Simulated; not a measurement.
Species: Nb IV. Configuration: [Ar] 3d10 4s2 4p5.5 4d2 5p0.5 (fractional occupations, a model configuration).

Calculated with a radial shooting solver on a logarithmic mesh with Libxc functionals: scalar-relativistic Kohn-Sham, BLYP, spin-polarised, spherical densities, point nucleus; open shells are filled with parallel spins first (spin-orbit coupling, left out, can overturn this in heavy ions).

Energy parts (eV):
| part | energy |
|---|---|
| total | -103884.527 |
| kinetic | 106971.758 |
| electron-nucleus | -248943.798 |
| Hartree | 41302.744 |
| exchange-correlation | -3215.232 |

Orbitals (lengths in bohr, moments of r in powers of bohr; <r^-3> diverges for s and p1/2; r(max) is where P^2 peaks):
orbital,occ.,eigenvalue (eV),<r>,<r^-3>,<r^2>,r(max)
1s up,1,-18848.36,0.03609,-,0.001757,0.02349
1s down,1,-18848.27,0.03609,-,0.001757,0.02349
2s up,1,-2667.491,0.1580,-,0.02944,0.1332
2s down,1,-2667.183,0.1580,-,0.02944,0.1332
2p up,3,-2386.004,0.1377,2347,0.02318,0.1064
2p down,3,-2385.725,0.1377,2348,0.02318,0.1064
3s up,1,-474.4722,0.4433,-,0.2252,0.3955
3s down,1,-474.2233,0.4432,-,0.2252,0.3955
3p up,3,-382.5031,0.4458,384.5,0.2315,0.3892
3p down,3,-382.2248,0.4457,384.3,0.2314,0.3892
3d up,5,-232.1263,0.4328,50.59,0.2260,0.3341
3d down,5,-231.7570,0.4326,50.60,0.2256,0.3342
4s up,1,-93.1704,1.140,-,1.469,1.026
4s down,1,-91.1340,1.137,-,1.463,1.022
4p up,3,-68.6409,1.260,55.92,1.811,1.110
4p down,2.5,-66.5112,1.259,56.47,1.812,1.106
4d up,2,-33.9371,1.662,4.502,3.226,1.371
4d down,0,-31.9348,1.687,4.407,3.339,1.374
5p up,0.5,-21.5645,3.136,9.793,11.01,2.892

The highest occupied level is 5p up at -21.564 eV. The configuration is held as typed, so some empty levels lie below it. Spin moment in Bohr magnetons: 3.

The calculation behind this took 0.19 s on one thread (processor not recorded).
